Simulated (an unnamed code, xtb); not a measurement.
One start, two levels: H4O3Si2 (intended: SMILES O[SiH]1O[SiH2]O1), torsions set: H6-O1-Si2-O3 = 60 deg.

```xyz
9

O     -0.3918     1.7612    -1.2455
Si     0.2473     0.2146    -0.8639
O      0.9311     0.2040     0.7094
Si    -0.3157    -0.8780     1.1809
O     -1.0002    -0.8649    -0.3936
H      0.3853     2.3721    -1.1880
H      1.1411    -0.3413    -1.8910
H      0.2213    -2.2033     1.5250
H     -1.2184    -0.2644     2.1668
```
Charge 0, spin multiplicity 1.

With GFN2-xTB as run in xtb 6.7.1 the first stationary point (minimum) lies 11.8 kcal/mol below the start; the intended bonds are there; point group Cs.

Q: What does PBE0/def2-TZVP, restricted in the unnamed code give from the same start?

A: The same connectivity: the first stationary point (minimum) lies 8.55 kcal/mol below the start; the intended bonds are there; point group Cs.
Bond lengths (Å): O1–Si2 1.622, O1–H6 0.958, Si2–O3 1.667, Si2–O5 1.667, Si2–H7 1.476, O3–Si4 1.673, Si4–O5 1.673, Si4–H8 1.480, Si4–H9 1.480; angles (°): Si2–O1–H6 118.4, O1–Si2–O3 113.7, O1–Si2–O5 113.7, O1–Si2–H7 109.8, O3–Si2–O5 90.2, O3–Si2–H7 114.2, O5–Si2–H7 114.2, Si2–O3–Si4 90.0, O3–Si4–O5 89.8, O3–Si4–H8 113.3, O3–Si4–H9 113.9, O5–Si4–H8 113.3, O5–Si4–H9 113.9, H8–Si4–H9 111.1 (the first ones only). PBE0: Another start of this set ends 1.27 kcal/mol lower at this level (same bonds; that end against this one: another conformation, H–O–Si–O torsions 52° against 129°; Cs). Bonds are judged by distance (1.2 times the sum of covalent radii, 1.32 for bridging hydrogen, 1.5 where pieces are held stiffly; atoms across a flat four-ring of two O, N, S or halogen bridges, and doubly bridged s-block atoms, are not joined).
